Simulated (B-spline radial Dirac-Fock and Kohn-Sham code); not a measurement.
# 6p1/2 photoionisation of Lr near threshold

System: neutral lawrencium, [Rn] 5f14 7s2 7p1. The computed 6p1/2 threshold is 52.44 eV; without correlation, outer thresholds are uncertain by 1 to 2 eV. With an open shell the threshold is an average over the terms of the final ion.

Level of theory: the independent-particle Dirac-Slater model, thresholds from Dirac-Fock; a B-spline atomic structure program. Interchannel coupling and autoionising resonances are not included, so magnitudes near threshold are approximate.

```
kinetic energy (eV)  σ (Mb)     β
                1.5    4.77  1.20
                2.3    4.69  1.34
                3.7    4.53  1.48
                5.7    4.22  1.61
                9.0    3.69  1.73
               14.0    2.92  1.82
               21.9    2.03  1.88
               34.2    1.24  1.88
               53.5   0.680  1.81
               83.7   0.322  1.66
              130.9   0.133  1.38
              204.6  0.0499  0.94
              319.9  0.0180  0.38
```

The cross section shows no minimum in this range. It is largest at the lowest energy, 4.77 Mb. β ranges from 0.13 (at 400.0 eV) to 1.89.
